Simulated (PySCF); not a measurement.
ClI, charge -1, doublet, geometry from GFN2-xTB (a state made from the parent by changing its charge; the spin is typed, not shown lowest) (core potentials on I).

Here is a job for PySCF.
```python
from pyscf import gto, scf, dft

mol = gto.Mole()
mol.atom = '''
    Cl   -0.00000000   -0.00000000   -2.27968828
    I     0.00000000    0.00000000    0.73122077
'''
mol.basis = 'def2-tzvp'
mol.ecp = {'I': 'def2-tzvp'}
mol.charge = -1
mol.spin = 1
mol.verbose = 4
mol.build()

mf = dft.UKS(mol)
mf.xc = 'pbe0'
mf.kernel()
mf.analyze()
```

Predict the number of basis functions from PySCF with PBE0/def2-TZVP.

87

What is the computed total energy (PBE0/def2-TZVP)?

-757.8673 Eh

These values belong to the state on which the SCF converged, which isn't shown to be the lowest.
